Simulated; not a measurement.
Neutral fermium, configuration [Rn] 5f12 7s2. All-electron calculation, scalar-relativistic Kohn-Sham, r2SCAN, spin-polarised, spherical densities, finite nucleus; open shells are filled with parallel spins first (spin-orbit coupling, left out, can overturn this in heavy ions); meta-GGA in the generalised Kohn-Sham scheme; Fermi nuclear charge, rms radius 5.89 fm (estimated from 0.836 A^(1/3) + 0.57 fm). Program: a radial shooting solver on a logarithmic mesh with Libxc functionals.

Unscreened Slater integrals over Kohn-Sham orbitals (cm^-1). They are taken over the spin-up orbitals.

integral    value
F0(7s,7s)   51050
F0(7s,5f)   65511
G3(7s,5f)  2942.7
F0(7s,6p)   63783
G1(7s,6p)  5644.1
F0(5f,5f)  181940
F2(5f,5f)   88984
F4(5f,5f)   57794
F6(5f,5f)   42344
F0(5f,6p)  140820
F2(5f,6p)   60335
G2(5f,6p)   38829
G4(5f,6p)   28530
F0(6p,6p)  123640
F2(6p,6p)   67171

Derived for the open shells (J is the average intra-shell exchange parameter used in DFT+U). 5f: F4/F2 = 0.649, F6/F2 = 0.476, J = (286 F2 + 195 F4 + 250 F6)/6435 = 7351 cm^-1.

Time and hardware: the calculation behind this took 0.62 s on one thread (processor not recorded).
